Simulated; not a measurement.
Values are calculated unless marked as measured or tabulated.
Kinetic energies: the exact non-interacting value of the Kohn-Sham orbitals and orbital-free approximations, as 100 (|E| - |E exact|)/|E exact|, negative where the magnitude is too small. Species: N3+ [He] 2s2; Fr4+ [Hg] 6p3; Br2+ [Ar] 3d10 4s2 4p3. Code: a radial shooting solver on a logarithmic mesh with Libxc functionals. Model: non-relativistic Kohn-Sham, exchange-only LDA, spin-polarised, spherical densities, point nucleus. Every spin shell is full or empty, so the densities are truly spherical. Functionals are evaluated on that one density, not self-consistently.

functional,N3+,Fr4+,Br2+
exact (hartree),50.4283,22457.8,2566.33
Thomas-Fermi,-10.61,-4.48,-5.95
von Weizsacker,-10.14,-65.60,-53.20
TF + vW/9,-0.63,-0.66,-0.75
TF + vW/5,+7.36,+2.40,+3.41
APBEK,-0.57,+0.06,+0.08
revAPBEK,+0.21,+0.19,+0.30
Perdew 92,-0.61,-0.65,-0.74
Thakkar,-0.40,-0.79,-0.50
Pearson,-4.72,-0.80,-1.11
LKT,+51.04,+15.42,+22.01
PG1,+43.79,+12.01,+17.39
DePristo-Kress,-1.94,-0.19,-0.10

Time and hardware: 3 timed runs behind this needed 0.14 to 0.46 s of wall time each, on one thread (processor not recorded).
